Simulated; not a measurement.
The numbers below are computed, except where a source is named.
Minus the highest occupied eigenvalue as an estimate of the ionisation energy, Am20+ to Am39+. The LB94 potential has the -1/r tail that LDA and GGA lack but no energy functional. Code: a radial shooting solver on a logarithmic mesh with Libxc functionals. Model: scalar-relativistic Kohn-Sham, LB94 model potential, spin-polarised, spherical densities, finite nucleus; open shells are filled with parallel spins first (spin-orbit coupling, left out, can overturn this in heavy ions); Fermi nuclear charge, rms radius 5.9048 fm.

species	configuration	HOMO	-e(HOMO) (eV)	<r> (bohr)	IE, NIST (eV)	kind
Am20+	[Xe] 4f14 5d7	5d down	518.74	0.752	511	theory
Am21+	[Xe] 4f14 5d6	5d down	549.06	0.744	541	theory
Am22+	[Xe] 4f14 5d5	5d up	582.28	0.739	571	theory
Am23+	[Xe] 4f14 5d4	5d up	613.31	0.732	616	theory
Am24+	[Xe] 4f14 5d3	5d up	644.78	0.725	646	theory
Am25+	[Xe] 4f14 5d2	5d up	676.72	0.717	680	theory
Am26+	[Xe] 4f14 5d1	5d up	709.15	0.710	711	theory
Am27+	[Xe] 4f14	5p	882.71	0.648	870	theory
Am28+	[Kr] 4d10 4f14 5s2 5p5	5p down	918.51	0.643	900	theory
Am29+	[Kr] 4d10 4f14 5s2 5p4	5p down	954.89	0.638	940	theory
Am30+	[Kr] 4d10 4f14 5s2 5p3	5p up	992.94	0.635	980	theory
Am31+	[Kr] 4d10 4f14 5s2 5p2	5p up	1029.8	0.630	1090	theory
Am32+	[Kr] 4d10 4f14 5s2 5p1	5p up	1067.1	0.625	1130	theory
Am33+	[Kr] 4d10 4f14 5s2	5s	1250.2	0.573	1240	theory
Am34+	[Kr] 4d10 4f14 5s1	5s up	1291.7	0.570	1280	theory
Am35+	[Kr] 4d10 4f14	4f	1511.1	0.320	1410	theory
Am36+	[Kr] 4d10 4f13	4f down	1578.2	0.316	1490	theory
Am37+	[Kr] 4d10 4f12	4f down	1646.4	0.313	1570	theory
Am38+	[Kr] 4d10 4f11	4f down	1715.6	0.310	1650	theory
Am39+	[Kr] 4d10 4f10	4f down	1785.9	0.307	1730	theory

Reference values: NIST Atomic Spectra Database (exp. = measured, semi-emp. = semi-empirical, theory = theoretical value adopted there). Open shells are spherical and high-spin; term and fine-structure splittings are not resolved. Spin-orbit splitting is averaged out at the scalar-relativistic level.

Timing: 20 timed runs behind this took 0.28 to 0.36 s of wall time each (median 0.32 s), on one thread (processor not recorded).
